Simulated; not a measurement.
Consider the isomerisation: `C1[NH][GeH2][SiH2]1` → `[GeH3][SiH]1CN1`.

Isolated molecules relaxed with PBE0-D4/def2-TZVP; ΔE leaves out vibrations. CCSD(T)/CBS is the MP2 limit (def2-TZVPP, def2-QZVPP) plus CCSD(T) − MP2 in def2-TZVPP, frozen cores. For Ge outer-core shells are correlated without core-valence functions, which leaves a few kJ/mol of doubt a bond. Scalar relativity is left out up to krypton.

```tsv
species	SCS-MP2/def2-TZVPP energy (Eh)
`C1[NH][GeH2][SiH2]1`	-2461.46717
`[GeH3][SiH]1CN1`	-2461.45342
```

Task: Work out ΔE.

Result: ΔE = (-2461.45342) − (-2461.46717) = 0.01375 Eh = +8.6 kcal/mol. CCSD(T)/CBS gives +8.1 kcal/mol.

Largest T1 diagnostic among the species: 0.013.

From PBE to PBE0 (25 % exact exchange), in def2-TZVPP and without D4, ΔE moves by +1.5 kcal/mol. In def2-TZVPP, CCSD(T) changes the Hartree–Fock value by −1.3 kcal/mol (the triples alone add −0.3 kcal/mol) and MP2 changes it by −1.0 kcal/mol.

Wall times of runs on species here (11 atoms): PBE0-D4/def2-TZVPP single point (2 runs), 3.6 to 14 s each; PBE0-D4/def2-TZVP vibrational analysis, 6.3 min. They ran on 4 threads of Arm Neoverse V1 (where recorded). Some hosts were shared with other jobs. The program was a development build.
